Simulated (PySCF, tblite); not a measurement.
Compound: C7H11OP.
SMILES with atom numbers: `[CH3:1][O:2][CH:3]1[CH:4]=[CH:5][P:6]([CH3:7])[CH:8]=[CH:9]1` (hydrogens: H10, H11, H12 on C1; H13 on C3; H14 on C4; H15 on C5; H16, H17, H18 on C7; H19 on C8; H20 on C9)

Geometry (GFN2-xTB, Å), atoms numbered from 1 in this order:
```
atom  x, y, z in Å
C1    -3.379   -0.439   -0.135
O2    -2.338    0.256    0.498
C3    -1.115    0.237   -0.208
C4    -0.260    1.378    0.276
C5     1.018    1.476   -0.059
P6     1.778    0.244   -1.158
C7     3.408    0.059   -0.292
C8     0.910   -1.168   -0.415
C9    -0.359   -1.061   -0.052
H10   -4.254   -0.328    0.503
H11   -3.593   -0.015   -1.125
H12   -3.154   -1.505   -0.255
H13   -1.311    0.392   -1.288
H14   -0.760    2.077    0.928
H15    1.636    2.301    0.265
H16    4.003    0.952   -0.470
H17    3.934   -0.797   -0.712
H18    3.266   -0.084    0.778
H19    1.462   -2.092   -0.317
H20   -0.898   -1.872    0.415
```

Theory: PBE0/pcSseg-1 in PySCF (dipole) on a GFN2-xTB geometry, gas phase.

Take the most abundant isotopes and a rigid rotor. The values belong to one conformer with, in the numbering `[CH3:1][O:2][CH:3]1[CH:4]=[CH:5][P:6]([CH3:7])[CH:8]=[CH:9]1`, C1–O2–C3–C4 160°, O2–C3–C4–C5 169°, C4–C5–P6–C7 -139°, C5–P6–C8–C9 40°, O2–C3–C9–C8 -166°.

Question: What are A, B and C (MHz)?

Answer: Ia = 134.86, Ib = 633.89, Ic = 710.45 u·Å²; 505379 MHz·u·Å²/I gives A = 3747, B = 797.3, C = 711.4 MHz.

Question: What kind of rotor is it?

Answer: A near-prolate asymmetric top: κ = (2 × 797.3 − 3747 − 711.4)/(3747 − 711.4) = -0.94.

Question: Is it planar, by Δ = Ic − Ia − Ib?

Answer: Not planar: Δ = Ic − Ia − Ib = -58.31 u·Å². For a rigid frame Δ = −2 Σ m c², so Σ m c² = 29.15 u·Å² lies off the ab plane: 7.91 from hydrogen and 21.24 from heavier atoms. The atom farthest from that plane is 1.55 Å away.

Question: Which lines would a microwave search look for?

Answer: The dipole components are |μa| = 0.12 D, |μb| = 0.77 D, |μc| = 0.27 D. Intensities carry the squares of the components, which stand as 0.02 : 1.00 : 0.12 (a : b : c). Some lines, for components of 0.1 D or more:

| type | branch | J(Ka,Kc) | MHz | lower level (cm⁻¹) |
| --- | --- | --- | --- | --- |
| a | R | 1(0,1) ← 0(0,0) | 1509 | 0.000 |
| c | Q | 2(1,2) ← 2(0,2) | 2866 | 0.151 |
| a | R | 3(0,3) ← 2(0,2) | 4518 | 0.151 |
| a | R | 4(3,2) ← 3(3,1) | 6038 | 1.200 |
| b | R | 4(1,4) ← 3(0,3) | 8602 | 0.302 |
| b | Q | 4(2,3) ← 4(1,4) | 9412 | 0.589 |
| b | Q | 5(4,1) ← 5(3,2) | 20945 | 1.654 |
| c | Q | 5(5,1) ← 5(4,1) | 26933 | 2.352 |
| c | R | 5(4,2) ← 4(3,2) | 28495 | 1.402 |
| b | R | 5(4,1) ← 4(3,2) | 28495 | 1.402 |
| b | R | 5(5,1) ← 4(4,0) | 34481 | 2.101 |

Its GFN2-xTB frequencies are all real (lowest 51 cm⁻¹). These are rigid-rotor constants of the computed structure; measured ground-state constants (B0) also hold zero-point vibration. A rigid rotor knows nothing of internal rotation, which can split or shift real lines.

The run took 40 s of wall time on an Arm Neoverse V1 with one thread, no GPU, shared host, and the process peaked at 1.0 GiB of memory. This is the PBE0/pcSseg-1 job that gave the dipole, with the shieldings it also computed.
